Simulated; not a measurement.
The numbers below are computed, except where a source is named.
The tin ion Sn2+, 48 electrons, occupied as [Kr] 4d9 5s2 4f1 (not the ground configuration). Code: a radial shooting solver on a logarithmic mesh with Libxc functionals. Model: scalar-relativistic Kohn-Sham, r2SCAN, spin-polarised, spherical densities, finite nucleus; open shells are filled with parallel spins first (spin-orbit coupling, left out, can overturn this in heavy ions); meta-GGA in the generalised Kohn-Sham scheme; Fermi nuclear charge, rms radius 4.6519 fm.

Unscreened Slater integrals over Kohn-Sham orbitals (eV). They are taken over the spin-up orbitals.

F0(4f,4f): 4.9198
F2(4f,4f): 2.4227
F4(4f,4f): 1.5513
F6(4f,4f): 1.1273
F0(4f,5s): 6.3641
G3(4f,5s): 1.0683
F0(4f,4d): 6.6945
F2(4f,4d): 1.0016
F4(4f,4d): 0.41247
G1(4f,4d): 0.65245
G3(4f,4d): 0.37265
G5(4f,4d): 0.25415
F0(4f,4p): 6.7363
F2(4f,4p): 0.79550
G2(4f,4p): 0.32232
G4(4f,4p): 0.21093
F0(5s,5s): 11.722
F0(5s,4d): 14.242
G2(5s,4d): 1.9703
F0(5s,4p): 14.601
G1(5s,4p): 1.0457
F0(4d,4d): 23.312
F2(4d,4d): 11.786
F4(4d,4d): 7.7904
F0(4d,4p): 25.274
F2(4d,4p): 12.783
G1(4d,4p): 16.230
G3(4d,4p): 10.019
F0(4p,4p): 27.820
F2(4p,4p): 14.644

Derived for the open shells (J is the average intra-shell exchange parameter used in DFT+U). 4d: Racah B = F2/49 - 5 F4/441 = 0.1522 eV, C = 35 F4/441 = 0.6183 eV, C/B = 4.06, F4/F2 = 0.661, J = (F2 + F4)/14 = 1.398 eV. 4f: F4/F2 = 0.640, F6/F2 = 0.465, J = (286 F2 + 195 F4 + 250 F6)/6435 = 0.1985 eV.

The run behind this took 0.28 s of wall time on one thread (processor not recorded).
